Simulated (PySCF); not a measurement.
Match the calculated data to a structure.

All candidates are C8H16.

| technique | computed result |
| --- | --- |
| 1H NMR | chemical shifts (computed TMS as zero) by class: 1.68 (2 H), 1.57 (2 H), 1.55 (2 H), 1.28 (2 H), 1.13 (2 H), 0.99 (6 H) ppm [GIAO PBE0/pcSseg-1] |
| 13C NMR | chemical shifts (computed TMS as zero) by class: 44.0 (1 C), 37.1 (2 C), 30.7 (2 C), 24.1 (1 C), 22.8 (2 C) ppm [GIAO PBE0/pcSseg-1] |
| Dipole | 0.09 D [PBE0/pcSseg-1] |
| Rotational structure | rotational constants A, B, C: 2.874, 1.714, 1.307 GHz [GFN2-xTB] |

Gas-phase values; electronic properties from PySCF, density fitting. Levels stand in brackets. The structure is a single GFN2-xTB conformer in the gas phase; no vibrational or solvent corrections. NMR values are class means; diastereotopic atoms form classes of their own.

Question: Which candidate is it?
A. `C[C@@H]1CCC[C@@H](C)C1`
B. `CC[C@@H](C)CC1CC1`
C. `C=C[C@H](C)CCCC`

Answer: A. It is `C[C@@H]1CCC[C@@H](C)C1`. Numbering: `[CH3:1][C@@H:2]1[CH2:3][CH2:4][CH2:5][C@@H:6]([CH3:7])[CH2:8]1`. Its formula, C8H16, gives 1 degree of unsaturation: 1 ring and 0 π bonds in the structure found. 8 carbons fall into 5 classes; from least to most shielded: ring CH2 carbon [C8] (44.0 ppm), ring CH2 carbon [C3/C5] (37.1 ppm, 2 C, up to 4.2 ppm apart in this geometry), sp3 CH carbon [C2/C6] (30.7 ppm, 2 C, up to 2.4 ppm apart in this geometry), ring CH2 carbon [C4] (24.1 ppm), methyl carbon [C1/C7] (22.8 ppm, 2 C, up to 6.2 ppm apart in this geometry). Hydrogen classes from least to most shielded: 2 H on 2 sp3 CH carbons, C2/C6 (1.68 ppm), 2 H on 2 ring CH2 carbons, C3/C5 (1.57 ppm), 2 H on a ring CH2 carbon, C4 (1.55 ppm), 2 H on a ring CH2 carbon, C8 (1.28 ppm), 2 H on 2 ring CH2 carbons, C3/C5 (1.13 ppm, a mean of values up to 0.7 ppm apart in this geometry), 6 H on 2 methyl carbons, C1/C7 (0.99 ppm, a mean of values up to 0.8 ppm apart in this geometry). The optimised geometry has point group C1 and is an asymmetric top.

The others, at the same levels:
- `C=C[C@H](C)CCCC` fails: it has 8 carbon classes against 5; its computed 13C shifts are 155.1 (1 C), 120.7 (1 C), 46.6 (1 C), 41.9 (1 C), 36.9 (1 C), 28.5 (1 C), 25.2 (1 C), 17.3 (1 C) ppm, 1H shifts are 5.81 (1 H), 5.35 (1 H), 5.24 (1 H), 1.92 (1 H), 1.44 (1 H), 1.35 (1 H), 1.30 (1 H), 1.23 (1 H), 1.10 (3 H), 1.03 (1 H), 1.03 (3 H), 0.94 (1 H) ppm and rotational constant A is 3.279 GHz (against 2.874 GHz).
- `CC[C@@H](C)CC1CC1` fails: it has 8 carbon classes against 5; its computed 13C shifts are 47.7 (1 C), 40.0 (1 C), 32.0 (1 C), 22.7 (1 C), 15.1 (1 C), 12.3 (1 C), 7.4 (1 C), 6.0 (1 C) ppm, 1H shifts are 1.81 (1 H), 1.74 (1 H), 1.17 (1 H), 1.06 (3 H), 0.91 (3 H), 0.89 (1 H), 0.77 (1 H), 0.51 (1 H), 0.39 (1 H), 0.19 (1 H), 0.07 (1 H), -0.06 (1 H) ppm and rotational constant A is 3.582 GHz (against 2.874 GHz).

Each candidate is one conformer, not necessarily the lowest. Dipoles, sizes and rotational constants follow the conformer. The torsions of the flexible species, by atom-mapped SMILES:
- `[CH2:1]=[CH:2][C@H:3]([CH3:4])[CH2:5][CH2:6][CH2:7][CH3:8]`: C1–C2–C3–C4 -116°, C2–C3–C5–C6 -64°, C3–C5–C6–C7 -178°, C5–C6–C7–C8 179°
- `[CH3:1][CH2:2][C@@H:3]([CH3:4])[CH2:5][CH:6]1[CH2:7][CH2:8]1`: C1–C2–C3–C4 71°, C2–C3–C5–C6 75°, C3–C5–C6–C7 150°

The conformers of `C[C@@H]1CCC[C@@H](C)C1` aren't listed.

Time and hardware: 3 timed runs behind this (PBE0/pcSseg-1 NMR shielding; inputs of 24 atoms) took 37 to 48 s of wall time each, on one thread of Arm Neoverse V1 (where recorded). Some hosts were shared with other jobs.
